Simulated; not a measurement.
Question: The polonium ion Po3+ is in [Hg] 6p1. Calculated with a radial shooting solver on a logarithmic mesh with Libxc functionals: scalar-relativistic Kohn-Sham, PBEsol, spin-polarised, spherical densities, finite nucleus; Fermi nuclear charge, rms radius of each element as measured or else 0.836 A^(1/3) + 0.57 fm. Open shells are filled with parallel spins first. One electron is removed from 5d, 6s, 6p, 5p in turn, with full relaxation. Which removal costs least, and what does each cost?

Answer: 6p 34.884 eV; 6s 48.482 eV; 5d 70.030 eV; 5p 144.44 eV. The 6p electron leaves first.

Time and hardware: 5 timed runs behind this took 0.29 to 0.33 s of wall time each (median 0.31 s), on one thread (processor not recorded).
